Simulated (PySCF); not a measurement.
PySCF input file for Al2(mu-H)2(H)4 (Al2H6), SMILES [AlH3].[AlH3] (of the two monomers; the molecule is their bridged dimer), neutral, multiplicity 1, C-PCM-ωB97X/def2-SVP. Geometry: PBE0-D3(BJ)/def2-TZVP. The isomer is the one that the SMILES or the coordinates give; other isomers of the formula were not compared.

```python
import numpy as np
from pyscf import gto, scf, dft
from pyscf.solvent import pcm

mol = gto.M(
    atom='''
    Al    0.00000000    0.00000000    1.29906253
    Al   -0.00000000   -0.00000000   -1.29906253
    H    -1.15799519   -0.00000001    0.00000000
    H    -0.00000001    1.41922556    1.98735465
    H    -0.00000000   -1.41922556    1.98735466
    H     1.15799519    0.00000001   -0.00000000
    H     0.00000000    1.41922556   -1.98735466
    H     0.00000001   -1.41922556   -1.98735465
    ''',
    basis='def2-SVP',
    charge=0,
    spin=0,
    max_memory=1600,
    verbose=3,
)
mf = dft.RKS(mol, xc='wb97x').density_fit(auxbasis='def2-universal-jkfit')
mf.grids.level = 3
mf.conv_tol = 1e-9
mf.max_cycle = 100
mf.kernel()
res = {}
for name, eps in {'water': 78.355, 'N,N-dimethylformamide': 37.219, 'n-hexane': 1.8819}.items():
    s = mf.PCM()
    s.with_solvent.method, s.with_solvent.eps, s.with_solvent.lebedev_order = 'C-PCM', eps, 29
    s.kernel(mf.make_rdm1())
    res[name] = (s.e_tot, eps, s.dip_moment(), s.mo_energy, s.converged)
    print(f'{name}: electrostatic solvation free energy {(s.e_tot - mf.e_tot) * 627.509474:.3f} kcal/mol')
```

It prints:

```
converged SCF energy = -488.275211399646

WARN: PCM is an experimental feature. It is still in testing.
Features and APIs may be changed in the future.

converged SCF energy = -488.281614253161
Dipole moment(X, Y, Z, Debye): -0.00000,  0.00000,  0.00000
water: electrostatic solvation free energy -4.018 kcal/mol

WARN: PCM is an experimental feature. It is still in testing.
Features and APIs may be changed in the future.

converged SCF energy = -488.281510415905
Dipole moment(X, Y, Z, Debye):  0.00000, -0.00000,  0.00000
N,N-dimethylformamide: electrostatic solvation free energy -3.953 kcal/mol

WARN: PCM is an experimental feature. It is still in testing.
Features and APIs may be changed in the future.

converged SCF energy = -488.278050750275
Dipole moment(X, Y, Z, Debye): -0.00000, -0.00000,  0.00000
n-hexane: electrostatic solvation free energy -1.782 kcal/mol
```

The run converged.

Cost: roughly 40 core-seconds.
